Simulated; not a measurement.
Neutral francium inside a hard spherical wall (all orbitals vanish at R), configuration held at [Rn] 7s1 and not refilled when levels cross. Method: scalar-relativistic Kohn-Sham, r2SCAN, spin-polarised, spherical densities, finite nucleus; open shells are filled with parallel spins first (spin-orbit coupling, left out, can overturn this in heavy ions); meta-GGA in the generalised Kohn-Sham scheme; Fermi nuclear charge, rms radius 5.6951 fm; computed with a radial shooting solver on a logarithmic mesh with Libxc functionals. Eigenvalues in eV for spin up, with the zero of energy where the potential of the charges vanishes at infinity; a dash marks a level that is unbound or too diffuse for the functional's potential to be trusted. A positive occupied level is held by the wall or, in an anion where self-interaction has pushed it up, behind a barrier. The pressure on the wall is -dE/dV.

| R (bohr) | E (hartree) | kinetic (hartree) | e(5d) | e(6s) | e(6p) | e(7s) | e(7p, empty) | e(6d, empty) | pressure (GPa) |
|---|---|---|---|---|---|---|---|---|---|
| free | -24251.3150 | 27898.223 | -58.932 | -29.256 | -12.679 | -2.434 | -0.648 | - | 0 |
| 15 | -24251.3149 | 27898.225 | -58.914 | -29.238 | -12.661 | -2.422 | -0.566 | -0.138 | 0.00123 |
| 12 | -24251.3135 | 27898.237 | -58.813 | -29.137 | -12.564 | -2.343 | -0.272 | 0.043 | 0.0189 |
| 10 | -24251.3083 | 27898.269 | -58.592 | -28.918 | -12.356 | -2.116 | 0.371 | 0.390 | 0.114 |
| 7 | -24251.2558 | 27898.505 | -57.644 | -27.991 | -11.519 | -0.366 | 4.220 | 1.994 | 2.17 |
| 6 | -24251.1810 | 27898.837 | -56.773 | -27.205 | -10.812 | 1.805 | 8.067 | 3.448 | 7.62 |
| 5 | -24250.9646 | 27899.821 | -54.756 | -25.512 | -9.182 | 7.077 | 16.267 | 6.596 | 34.6 |
| 3.5 | -24249.0611 | 27907.828 | -44.238 | -16.818 | 0.977 | 38.546 | 57.712 | 23.907 | 624 |

Time and hardware: 8 timed runs behind this took 0.23 to 0.28 s of wall time each (median 0.24 s), on one thread (processor not recorded).
